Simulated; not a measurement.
Rg, configuration [Hg] 5f14 6p5 6d10 7s1 7d1 (a chosen configuration; the ground configuration is not known). Calculated with a radial shooting solver on a logarithmic mesh with Libxc functionals: scalar-relativistic Kohn-Sham, PBE, spin-unpolarised, spherical densities, finite nucleus; Fermi nuclear charge, rms radius 6.05 fm (estimated from 0.836 A^(1/3) + 0.57 fm).

Unscreened Slater integrals over Kohn-Sham orbitals (eV). Empty in this configuration: 7p.

| integral | value |
|---|---|
| F0(7d,7d) | 2.3743 |
| F2(7d,7d) | 1.2756 |
| F4(7d,7d) | 0.84042 |
| F0(7d,6d) | 3.0561 |
| F2(7d,6d) | 0.23495 |
| F4(7d,6d) | 0.063054 |
| G0(7d,6d) | 0.031176 |
| G2(7d,6d) | 0.037224 |
| G4(7d,6d) | 0.029568 |
| F0(7d,7s) | 3.0382 |
| G2(7d,7s) | 0.049860 |
| F0(7d,6p) | 3.0719 |
| F2(7d,6p) | 0.13763 |
| G1(7d,6p) | 0.053253 |
| G3(7d,6p) | 0.035591 |
| F0(7d,7p) | 2.9899 |
| F2(7d,7p) | 0.75643 |
| G1(7d,7p) | 0.47696 |
| G3(7d,7p) | 0.29049 |
| F0(6d,6d) | 14.195 |
| F2(6d,6d) | 7.4970 |
| F4(6d,6d) | 5.0032 |
| F0(6d,7s) | 11.571 |
| G2(6d,7s) | 4.0780 |
| F0(6d,6p) | 16.434 |
| F2(6d,6p) | 7.9776 |
| G1(6d,6p) | 8.8864 |
| G3(6d,6p) | 5.5950 |
| F0(6d,7p) | 8.0992 |
| F2(6d,7p) | 2.6577 |
| G1(6d,7p) | 1.3452 |
| G3(6d,7p) | 1.0200 |
| F0(7s,7s) | 10.261 |
| F0(7s,6p) | 12.492 |
| G1(7s,6p) | 1.4167 |
| F0(7s,7p) | 7.6978 |
| G1(7s,7p) | 3.6399 |
| F0(6p,6p) | 20.578 |
| F2(6p,6p) | 11.278 |
| F0(6p,7p) | 8.3812 |
| F2(6p,7p) | 1.7403 |
| G0(6p,7p) | 0.25311 |
| G2(6p,7p) | 0.35087 |
| F0(7p,7p) | 6.5214 |
| F2(7p,7p) | 3.4699 |

Derived for the open shells (J is the average intra-shell exchange parameter used in DFT+U). 6p: J = F2/5 = 2.256 eV. 7d: Racah B = F2/49 - 5 F4/441 = 0.01650 eV, C = 35 F4/441 = 0.06670 eV, C/B = 4.04, F4/F2 = 0.659, J = (F2 + F4)/14 = 0.1511 eV.

The run behind this took 0.24 s of wall time on one thread (processor not recorded).
